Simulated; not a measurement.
Values are calculated unless marked as measured or tabulated.
The indium ion In3+, 46 electrons, occupied as [Ar] 3d10 4p6 4d10 4f2 (not the ground configuration).

Level of theory: Dirac Kohn-Sham, PBE, spin-unpolarised, spherical densities, finite nucleus; open shells fill j = l - 1/2 first; Fermi nuclear charge, rms radius 4.6156 fm (a radial shooting solver on a logarithmic mesh with Libxc functionals).

Energy parts (eV):
| part | energy |
|---|---|
| total | -159736.808 |
| kinetic | 167811.798 |
| electron-nucleus | -385323.057 |
| Hartree | 62068.299 |
| exchange-correlation | -4293.848 |

Orbitals (lengths in bohr, moments of r in powers of bohr; r(max) is where P^2 peaks):
orbital	occ.	eigenvalue (eV)	<r>	<r^4>	r(max)
1s1/2	2	-27795.27	0.02971	3.717e-06	0.01922
2s1/2	2	-4208.504	0.1281	0.0006499	0.1087
2p1/2	2	-3928.842	0.1084	0.0004203	0.08383
2p3/2	4	-3717.868	0.1137	0.0004907	0.08826
3s1/2	2	-843.5299	0.3481	0.02939	0.3156
3p1/2	2	-730.5988	0.3391	0.02868	0.3020
3p3/2	4	-692.4323	0.3501	0.03238	0.3121
3d3/2	4	-492.6469	0.3218	0.02808	0.2564
3d5/2	6	-484.8223	0.3253	0.02918	0.2593
4p1/2	2	-132.1502	0.8797	1.187	0.7913
4p3/2	4	-125.1153	0.9069	1.340	0.8149
4d3/2	4	-65.6169	1.062	2.960	0.8945
4d5/2	6	-64.5809	1.073	3.084	0.9030
4f5/2	2	-13.8195	2.938	207.2	2.472
4f7/2	0	-13.8054	2.945	208.6	2.481

The highest occupied level is 4f5/2 at -13.819 eV. The electron density at the nucleus is 1.741e+05 e/bohr^3. Summed over all electrons, <r^2> = 42.40 bohr^2, which gives a Langevin (diamagnetic) susceptibility term of -33.6 x 10^-6 cm^3/mol.

Time and hardware: the run behind this took 0.12 s of wall time on one thread (processor not recorded).
